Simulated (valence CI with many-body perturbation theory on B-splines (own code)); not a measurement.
## Og CVI: calculated level list

Method: relativistic CI+MBPT: three valence electrons over a frozen Dirac-Fock core [Ne], a basis of 11 s, 11 p, 10 d, 8 f, 5 g, 2 h functions for each j, with the one-electron correlation potential Σ1, the two-electron term Σ2, the three-electron term Σ3, Breit, model QED; selected CI, second order for the rest, scaled by the run's own slope (own B-spline code, finite nucleus).

The last digits are not significant, and no measured levels were compared; by estimate large intervals hold to a few tenths of a per cent, small ones and those within an open d or f shell to about a per cent. The start configuration was taken from a lighter ion of the sequence.

Levels 91 to 135 of 167, with energies above the lowest level, (3s^2 3p1/2) J=1/2. "Leading %" is the weight of the configuration and term that name the level; weights of strongly mixed levels are sums over their largest components and can fall short. In the jj column 3d3/2^4 stands for four electrons in 3d with j = 3/2.

```csv
No.,Configuration,Term,J,E (× 10³ cm⁻¹),Leading %,g,Leading jj
91,3p3d²,²G°,9/2,89331,39,1.099,3p1/2 3d5/2^2 (100 %)
92,3p3d²,²P°,3/2,89428,30,1.282,3p1/2 3d5/2^2 (100 %)
93,3s3p4p,⁴D,3/2,89470,38,1.063,3s 3p1/2 4p1/2 (100 %)
94,3p3d²,²F°,5/2,89476,39,1.055,3p1/2 3d5/2^2 (100 %)
95,3s3p4p,⁴P,1/2,89784,43,1.868,3s 3p1/2 4p1/2 (100 %)
96,3p3d²,²P°,1/2,89847,70,0.604,3p1/2 3d5/2^2 (100 %)
97,3p²4s,⁴P,1/2,91288,44,1.969,3p1/2^2 4s (99 %)
98,3p²4p,²P°,1/2,92253,48,0.634,3p1/2^2 4p1/2 (99 %)
99,3s²4p,²P°,3/2,100580,99,1.312,3s^2 4p3/2 (99 %)
100,3s²4d,²D,3/2,101810,99,0.779,3s^2 4d3/2 (99 %)
101,3s3p4p,⁴P,3/2,102700,34,1.417,3s 3p1/2 4p3/2 (100 %)
102,3s3p4p,²D,5/2,102920,43,1.297,3s 3p1/2 4p3/2 (99 %)
103,3s3p4p,²D,3/2,102980,44,1.197,3s 3p1/2 4p3/2 (100 %)
104,3s3p4p,²P,1/2,103000,45,1.334,3s 3p1/2 4p3/2 (100 %)
105,3s3p4d,⁴F°,3/2,103920,54,0.707,3s 3p1/2 4d3/2 (100 %)
106,3s3p4d,²F°,5/2,104140,41,0.976,3s 3p1/2 4d3/2 (99 %)
107,3s3p4d,²D°,3/2,104190,29,0.984,3s 3p1/2 4d3/2 (100 %)
108,3s3p4d,⁴D°,1/2,104210,51,0.443,3s 3p1/2 4d3/2 (100 %)
109,3s²4d,²D,5/2,104230,98,1.182,3s^2 4d5/2 (98 %)
110,3s²4f,²F°,5/2,104930,98,0.839,3s^2 4f5/2 (98 %)
111,3p³,²P°,3/2,105410,50,1.292,3p3/2^3 (100 %)
112,3p²4p,²P°,3/2,105670,35,1.303,3p1/2^2 4p3/2 (95 %)
113,3s²4f,²F°,7/2,105940,98,1.125,3s^2 4f7/2 (98 %)
114,3s3p4d,⁴D°,5/2,106330,27,1.206,3s 3p1/2 4d5/2 (100 %)
115,3s3p4d,²F°,7/2,106580,44,1.207,3s 3p1/2 4d5/2 (98 %)
116,3s3p4d,²F°,5/2,106590,32,1.165,3s 3p1/2 4d5/2 (100 %)
117,3s3p4d,²P°,3/2,106640,38,1.148,3s 3p1/2 4d5/2 (96 %)
118,3p²4d,²D,3/2,106870,40,0.768,3p1/2^2 4d3/2 (91 %)
119,3s3p4f,⁴G,5/2,106990,59,0.736,3s 3p1/2 4f5/2 (100 %)
120,3s3p4f,²G,7/2,107230,39,0.966,3s 3p1/2 4f5/2 (100 %)
121,3s3p4f,²F,5/2,107290,29,0.992,3s 3p1/2 4f5/2 (100 %)
122,3s3p4f,⁴F,3/2,107340,42,0.670,3s 3p1/2 4f5/2 (92 %)
123,3s3p4f,⁴D,7/2,108060,34,1.182,3s 3p1/2 4f7/2 (100 %)
124,3p²3d,²D,3/2,108250,30,1.145,3p3/2^2 3d3/2 (100 %)
125,3s3p4f,²G,9/2,108290,43,1.158,3s 3p1/2 4f7/2 (100 %)
126,3s3p4f,²G,7/2,108330,36,1.072,3s 3p1/2 4f7/2 (96 %)
127,3s3p4f,²D,5/2,108340,41,1.076,3s 3p1/2 4f7/2 (95 %)
128,3p²3d,²F,7/2,108350,38,1.066,3p3/2^2 3d3/2 (96 %)
129,3p²3d,²F,5/2,108350,29,1.105,3p3/2^2 3d3/2 (97 %)
130,3p²3d,⁴P,1/2,108370,53,1.792,3p3/2^2 3d3/2 (100 %)
131,3p²3d,²D,3/2,108680,71,0.801,3p3/2^2 3d3/2 (100 %)
132,3p²4d,²D,5/2,109340,38,1.179,3p1/2^2 4d5/2 (98 %)
133,3p²4f,²F°,5/2,109980,43,0.837,3p1/2^2 4f5/2 (99 %)
134,3p²4f,²F°,7/2,111060,39,1.124,3p1/2^2 4f7/2 (99 %)
135,3p3d²,⁴F°,3/2,111310,29,0.879,3p3/2 3d3/2^2 (100 %)
```

Where two levels of one J and parity lie close, their mixing, g and order are uncertain.

Timing: a run of the calculation behind this took 80 s of wall time on one thread of Arm Neoverse V1. The host was shared with other jobs, which can slow a run.
